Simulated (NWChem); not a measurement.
|  | SMILES | formula | geometry optimised at |
|---|---|---|---|
| A | CC(F)(F)Cl | C2H3ClF2 | PBE0/def2-SVP |
| B | Cl[SiH2]Cl | SiH2Cl2 | PBE0/def2-SVP |
| C | C(F)(Br)(Br)F | CBr2F2 | PBE0/def2-SVP |
| D | FS(F)(F)(F)(F)F | SF6 | PBE0/def2-SVP |

Task: Rank by dipole moment, lowest first, as NWChem gives it at B3LYP/def2-SVPD.

Result: D (0.00 D), C (0.53 D), B (1.32 D), A (2.21 D)
